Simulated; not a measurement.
Values are calculated unless marked as measured or tabulated.
Mg+, 11 electrons, occupied as [Ne] 3s1.

Level of theory: non-relativistic Kohn-Sham, Tao-Mo meta-GGA, spin-polarised, spherical densities, point nucleus; open shells are filled with parallel spins first; meta-GGA in the generalised Kohn-Sham scheme (a radial shooting solver on a logarithmic mesh with Libxc functionals).

Energy parts (hartree):
part                      energy
total                 -199.73238
kinetic                199.42665
electron-nucleus      -475.00592
Hartree                 92.04065
exchange-correlation   -16.19376

Orbitals (lengths in bohr, moments of r in powers of bohr; r(90%) holds 90 % of the orbital's charge):
orbital,occ.,eigenvalue (hartree),<r^2>,r(90%),<1/r>
1s up,1,-46.73571,0.02298,0.233,11.60
1s down,1,-46.73317,0.02299,0.233,11.60
2s up,1,-3.30534,0.5819,1.10,2.097
2s down,1,-3.30094,0.5820,1.11,2.096
2p up,3,-2.04953,0.6086,1.17,1.952
2p down,3,-2.04436,0.6047,1.17,1.954
3s up,1,-0.43886,8.885,4.17,0.4710

The highest occupied level is 3s up at -11.942 eV. Spin moment in Bohr magnetons: 1. The density falls to 0.001 e/bohr^3 at r = 3.81 bohr. Virial ratio -V/T = 2.00153. The electron density at the nucleus is 1096 e/bohr^3. The spin density at the nucleus is 2.090 e/bohr^3 (1s 0.057, 2s 0.031, 3s 2.002), a Fermi contact field of 110 T.

Run time: the run behind this took 0.1 s of wall time on one thread (processor not recorded).
